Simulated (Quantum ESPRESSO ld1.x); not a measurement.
Species: Th. Configuration: [Rn] 6d2 7s2 (the NIST ground configuration). All-electron calculation, non-relativistic Kohn-Sham, LDA (Slater exchange, VWN5 correlation), spin-unpolarised, spherical densities, point nucleus; relativity is left out, which matters for an element this heavy. Program: ld1.x of Quantum ESPRESSO 7.5.

X-ray form factor f0, the Fourier transform of the density (f0(0) = 90):

| sin(theta)/lambda (1/angstrom) | f0 (electrons) |
|---|---|
| 0.05 | 88.001 |
| 0.1 | 83.648 |
| 0.15 | 78.963 |
| 0.2 | 74.476 |
| 0.25 | 70.255 |
| 0.3 | 66.363 |
| 0.4 | 59.571 |
| 0.5 | 53.737 |
| 0.6 | 48.550 |
| 0.8 | 40.012 |
| 1 | 33.662 |
| 1.25 | 27.507 |
| 1.5 | 22.553 |
| 2 | 16.161 |

The run behind this needed 0.71 s (wall time) on one thread (processor not recorded).
